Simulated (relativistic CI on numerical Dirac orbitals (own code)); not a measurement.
Electric-dipole lines of At56+

Computed by Dirac-Coulomb-Breit CI, orbitals from a KLI potential per configuration, a model potential for QED, unscaled Slater integrals (own radial code, finite nucleus).

Configuration list (outside the closed core [Ar]): 3d10 4s, 3d10 4p, 3d10 4d, 3d10 4f, 3d10 5s, 3d10 5p, 3d10 5d, 3d10 5f, 3d10 5g, 3d9 4p2, 3d10 6s, 3d9 4s2, 3d10 6p, 3d8 4s 4p2, 3d9 4p 4d, 3d10 6d. Levels of other configurations are missing.

```csv
λ vac (nm),Lower,Upper,A (s⁻¹),log gf,S velocity/length
0.89343,3d10 4p 2P°_3/2 [3],3d10 5d 2D_5/2 [12],1.39e+13,0.00,1.00
0.96211,3d10 4d 2D_3/2 [4],3d10 5f 2F°_5/2 [13],2.56e+13,0.33,0.99
0.99071,3d10 4d 2D_5/2 [5],3d10 5f 2F°_7/2 [14],2.78e+13,0.51,0.99
1.1266,3d10 4f 2F°_5/2 [6],3d10 5g 2G_7/2 [15],4.88e+13,0.87,0.99
1.1364,3d10 4f 2F°_7/2 [7],3d10 5g 2G_9/2 [16],5.00e+13,0.99,0.99
3.0847,3d9 4p2 2D_5/2 [24],3d9 4p 4d 2F°_7/2 [47],2.93e+12,0.52,1.00
3.1081,3d10 4p 2P°_1/2 [2],3d10 4d 2D_3/2 [4],2.23e+12,0.11,1.01
3.1180,3d9 4p2 2G_9/2 [29],3d9 4p 4d 2H°_11/2 [91],2.55e+12,0.65,0.94
3.6733,3d10 4s 2S_1/2 [1],3d10 4p 2P°_3/2 [3],1.44e+12,0.07,1.00
5.1077,3d10 4d 2D_3/2 [4],3d10 4f 2F°_5/2 [6],4.57e+11,0.03,1.02
5.1902,3d9 4p2 4F_9/2 [49],3d9 4p 4d 4G°_11/2 [112],1.01e+12,0.69,0.93
5.3444,3d10 4p 2P°_3/2 [3],3d10 4d 2D_5/2 [5],5.62e+11,0.16,1.02
5.8767,3d10 4d 2D_5/2 [5],3d10 4f 2F°_7/2 [7],3.23e+11,0.13,1.02
6.5078,3d10 5p 2P°_1/2 [9],3d10 5d 2D_3/2 [11],6.95e+11,0.25,1.01
7.6556,3d10 5s 2S_1/2 [8],3d10 5p 2P°_3/2 [10],4.32e+11,0.18,1.01
11.074,3d10 5p 2P°_3/2 [10],3d10 5d 2D_5/2 [12],1.81e+11,0.30,1.00
11.243,3d10 5d 2D_3/2 [11],3d10 5f 2F°_5/2 [13],1.52e+11,0.24,1.00
11.727,3d10 6p 2P°_1/2 [18],3d10 6d 2D_3/2 [21],2.67e+11,0.34,1.01
12.953,3d10 5d 2D_5/2 [12],3d10 5f 2F°_7/2 [14],1.07e+11,0.33,1.00
19.838,3d10 6p 2P°_3/2 [20],3d10 6d 2D_5/2 [22],7.09e+10,0.40,1.01
```

Terms are leading LS components. Brackets give the number of a level in order of energy, since labels repeat. The list gives strong lines, with weight on those to low levels, among the lowest 147 of 358 levels, so that lines to higher ones, which can be the strongest, are missing. Levels whose partners in the same complex of configurations lie outside the list can be far off, and so can their lines. Rates are taken at the computed energies, electric ones in the length gauge. A velocity-to-length ratio far from 1 marks an uncertain rate.

At this charge energies of transitions that change n are usually good to better than 1 %, and those within a shell (Δn = 0) to a few per cent.

LS names give the leading component of a level, which can be under half, so a name can repeat, a term be missing and a line seem to break the LS rules.

The run behind this took 1.3 s of wall time on one thread (processor not recorded).
